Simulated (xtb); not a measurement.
C3H5FOSi, SMILES C#C[Si@H](O)CF. All values are semi-empirical tight-binding results from xtb (GFN2-xTB unless named), good for trends rather than for accurate numbers. Geometry optimised at GFN2-xTB. The structure was generated by enumeration; whether it is a known compound was not checked. Other conformers were not sampled.

The orbital gap is 5.08 eV and the dipole moment is 3.38 D. The zero-point energy is 43.6 kcal/mol. The G − E(el) at 298.15 K (modified RRHO) comes out as 23.0 kcal/mol and the static polarisability (D4 model) is 67.6 bohr³. The solvation energy, GFN2-xTB/ALPB(water) is -7.2 kcal/mol and the solvation energy, GFN2-xTB/ALPB(acetone) is -9.0 kcal/mol.
